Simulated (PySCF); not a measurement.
Here is a job for PySCF.
```python
from pyscf import gto, scf, cc

mol = gto.Mole()
mol.atom = '''
    C    -0.00000000   -0.00000000   -0.64624071
    N     0.00000000    0.00000000    0.55392061
'''
mol.basis = '6-311g**'
mol.charge = -1
mol.verbose = 4
mol.build()

mf = scf.RHF(mol)
mf.kernel()

mycc = cc.CCSD(mf, frozen=2)
mycc.kernel()
print('E(CCSD) = %.10f' % mycc.e_tot)
```

What does this run give for the SCF-reference HOMO-LUMO gap, number of basis functions, SCF-reference HOMO energy, coupled-cluster correlation energy (without the perturbative part)?


The SCF-reference HOMO-LUMO gap is 17.46 eV and the number of basis functions is 36. This gap is no property of the anion itself: its LUMO is unbound (above zero), and its energy hangs on the basis, which has no diffuse functions here. The SCF-reference HOMO energy is -4.40 eV. The coupled-cluster correlation energy (without the perturbative part) comes out as -0.3002 Eh.
